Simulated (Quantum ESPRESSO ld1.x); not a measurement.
The protactinium ion Pa67+, configuration [Ar] 3d6. Method: scalar-relativistic Kohn-Sham, LDA (Slater exchange, VWN5 correlation), spin-polarised, spherical densities, point nucleus; open shells are filled with parallel spins first; computed with ld1.x of Quantum ESPRESSO 7.5.

Normalised radial functions P(r) = r R(r), r in bohr:

r	3p up	3p down	3d down
0.001054	0.0230	0.0230	0.0001
0.001309	0.0325	0.0325	0.0002
0.001611	0.0453	0.0453	0.0004
0.001999	0.0639	0.0638	0.0007
0.002482	0.0900	0.0898	0.0012
0.00308	0.1263	0.1260	0.0021
0.003822	0.1765	0.1762	0.0037
0.004744	0.2453	0.2448	0.0065
0.005888	0.3381	0.3374	0.0115
0.007307	0.4610	0.4600	0.0202
0.009069	0.6195	0.6182	0.0351
0.01117	0.8087	0.8070	0.0594
0.01386	1.0403	1.0381	0.1014
0.0172	1.2941	1.2913	0.1702
0.02135	1.5387	1.5353	0.2801
0.02649	1.7190	1.7150	0.4493
0.03288	1.7544	1.7500	0.6979
0.04081	1.5486	1.5441	1.0418
0.05065	1.0192	1.0153	1.4803
0.06286	0.1490	0.1465	1.9800
0.07739	-0.9129	-0.9130	2.4433
0.09605	-2.0018	-1.9994	2.7823
0.1192	-2.7372	-2.7339	2.8393
0.148	-2.8489	-2.8475	2.5335
0.1836	-2.3284	-2.3304	1.9174
0.2279	-1.4738	-1.4781	1.1839
0.2828	-0.6956	-0.6996	0.5676
0.351	-0.2314	-0.2335	0.1987
0.4357	-0.0503	-0.0510	0.0470

3p up: eigenvalue -8659.8 eV, 1 radial node at r = 0.0648 bohr, <r> = 0.147 bohr, 90 % of the charge inside 0.219 bohr. 3p down: eigenvalue -8632.5 eV, 1 radial node at r = 0.0648 bohr, <r> = 0.147 bohr, 90 % of the charge inside 0.219 bohr. 3d down: eigenvalue -7849.8 eV, 0 radial nodes, <r> = 0.132 bohr, 90 % of the charge inside 0.203 bohr.

Run time: the run behind this took 0.68 s on one thread (processor not recorded).
